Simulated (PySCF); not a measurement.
**State search for NaAt**

Unrestricted PBE0; PySCF, scalar-relativistic core potentials, basis sets Na def2-SVPD, At def2-SVPD with ECP60. Outer shells of the fragments: Na 3s1; At 5d10 6s2 6p5.

Followed along the bond (rough minima from three points):

```tsv
2Ms+1	unpaired	⟨S²⟩ at the start	R at minimum (Å)	Te (eV)
1	none	0.00	2.82	0.00
3	σ ↑, π ↑	2.00	none in the scan	≤ 3.08
```

Solutions found at the starting distance of 3.000 Å, counted from the lowest of them; the search is not exhaustive and high or unbound solutions are not listed, so other states can lie among these:

```tsv
2Ms+1	unpaired	term	E (eV)	⟨S²⟩	⟨Lz²⟩	μ (D)
1	none	¹Σ⁺	0.00	0.00	0.00	-9.67
3	σ ↑, π ↑	³Π	3.14	2.00	1.00	2.59
1	σ ↓, π ↑	mixed	3.16	1.00	1.00	2.80
3	σ ↑↑	³Σ⁺	3.51	2.00	0.00	2.13
3	π ↑↑	mixed	4.60	2.00	2.00	1.94
3	π ↑↑	mixed	4.71	2.00	2.00	2.41
3	σ ↑, π ↑	³Π	5.16	2.00	1.00	1.77
```

A term symbol is given only where ⟨S²⟩ and ⟨Lz²⟩ are close to those of a pure state; real π, δ and φ orbitals otherwise mix terms. A positive dipole means Na(−)At(+).

Spin–orbit coupling is left out, which matters for elements this heavy, above all for dissociation energies. Counting both spins, an empty level lies below a filled one in some of these solutions, because spin and occupation are held.

Run time: the PySCF run behind this (2 atoms in its input) took 8.9 s (wall time) on one thread (processor not recorded).
